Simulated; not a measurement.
The numbers below are computed, except where a source is named.
All-electron atom: the seaborgium ion Sg4+ in [Rn] 5f14 6d2. Level of theory: scalar-relativistic Kohn-Sham, r2SCAN, spin-polarised, spherical densities, finite nucleus; open shells are filled with parallel spins first (spin-orbit coupling, left out, can overturn this in heavy ions); meta-GGA in the generalised Kohn-Sham scheme; Fermi nuclear charge, rms radius 5.97 fm (estimated from 0.836 A^(1/3) + 0.57 fm) (a radial shooting solver on a logarithmic mesh with Libxc functionals).

Radial electron density D(r) = 4 pi r^2 rho(r):

| r (bohr) | D(r) (e/bohr) | spin D(r) |
|---|---|---|
| 0.002119 | 99.67 | -0.000363 |
| 0.002872 | 124.5 | -0.000437 |
| 0.003862 | 146.1 | -0.000500 |
| 0.005234 | 160.2 | -0.000567 |
| 0.007037 | 161.0 | -0.000691 |
| 0.009537 | 149.6 | -0.00102 |
| 0.01282 | 138.7 | -0.00162 |
| 0.01738 | 148.0 | -0.00201 |
| 0.02336 | 183.7 | 0.000316 |
| 0.03166 | 216.5 | 0.0114 |
| 0.04257 | 204.0 | 0.0360 |
| 0.05769 | 173.1 | 0.0661 |
| 0.07757 | 193.9 | 0.0641 |
| 0.1051 | 212.9 | 0.00840 |
| 0.1413 | 159.6 | -0.0125 |
| 0.1915 | 150.2 | 0.0806 |
| 0.2575 | 158.5 | 0.0787 |
| 0.349 | 88.19 | -0.00213 |
| 0.4692 | 62.30 | 0.205 |
| 0.636 | 59.00 | 0.113 |
| 0.855 | 36.13 | -0.0857 |
| 1.159 | 19.57 | 0.719 |
| 1.558 | 8.820 | 1.48 |
| 2.111 | 2.454 | 1.07 |
| 2.839 | 0.4459 | 0.340 |
| 3.847 | 0.04210 | 0.0400 |
| 5.173 | 0.001478 | 0.00147 |

D(r) has 5 maxima, at r = 0.00619, 0.0340, 0.0978, 0.232, 0.538 bohr, and minima at 0.0136, 0.0605, 0.169, 0.454 bohr, inside which lie 1.79, 10.64, 30.32, 62.92 electrons.

Timing: the calculation behind this took 0.36 s (wall time) on one thread (processor not recorded).
